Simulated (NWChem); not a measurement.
```json
[
 {"": "A", "SMILES": "[Zn]([OH])[Br]", "formula": "ZnHOBr", "geometry optimised at": "PBE0/def2-SVP"},
 {"": "B", "SMILES": "O[Se]Br", "formula": "HSeOBr", "geometry optimised at": "PBE0/def2-SVP"},
 {"": "C", "SMILES": "O[Te]Br", "formula": "HTeOBr", "geometry optimised at": "PBE0/def2-SVP"},
 {"": "D", "SMILES": "S[Se]I", "formula": "HSeSI", "geometry optimised at": "PBE0/def2-SVP"}
]
```

Task: Rank by vertical ionisation energy (ΔSCF), lowest first, as NWChem gives it at PBE/def2-SVP; def2 core potentials past Kr. Flexible species stand in one conformer each, which need not be the lowest.

Result: C (8.31 eV), D (8.51 eV), B (8.73 eV), A (9.83 eV)
